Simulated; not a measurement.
The samarium ion Sm2+, configuration [Kr] 4d10 4f7 5s1 5p6 (not the ground configuration). Method: Dirac Kohn-Sham, exchange-only PBE, spin-unpolarised, spherical densities, finite nucleus; open shells are shared between the two j in proportion to 2j + 1; Fermi nuclear charge, rms radius 5.0819 fm; computed with a radial shooting solver on a logarithmic mesh with Libxc functionals.

Normalised radial functions P(r) = r R(r) (large component), r in bohr:

r,5s1/2
0.001071,0.0416
0.001418,0.0522
0.001876,0.0649
0.002482,0.0799
0.003284,0.0968
0.004345,0.1150
0.005749,0.1328
0.007607,0.1473
0.01006,0.1537
0.01332,0.1453
0.01762,0.1142
0.02331,0.0536
0.03085,-0.0368
0.04081,-0.1429
0.054,-0.2279
0.07145,-0.2354
0.09454,-0.1164
0.1251,0.1135
0.1655,0.3243
0.219,0.3138
0.2898,-0.0062
0.3834,-0.4178
0.5073,-0.4980
0.6712,-0.0549
0.8881,0.6012
1.175,0.9764
1.555,0.8810
2.057,0.5202
2.722,0.2025
3.601,0.0492
4.765,0.0066

5s1/2: eigenvalue -55.268 eV, 4 radial nodes at r = 0.0278, 0.110, 0.289, 0.687 bohr, <r> = 1.42 bohr, 90 % of the charge inside 2.04 bohr.

The run behind this needed 0.23 s of wall time on one thread (processor not recorded).
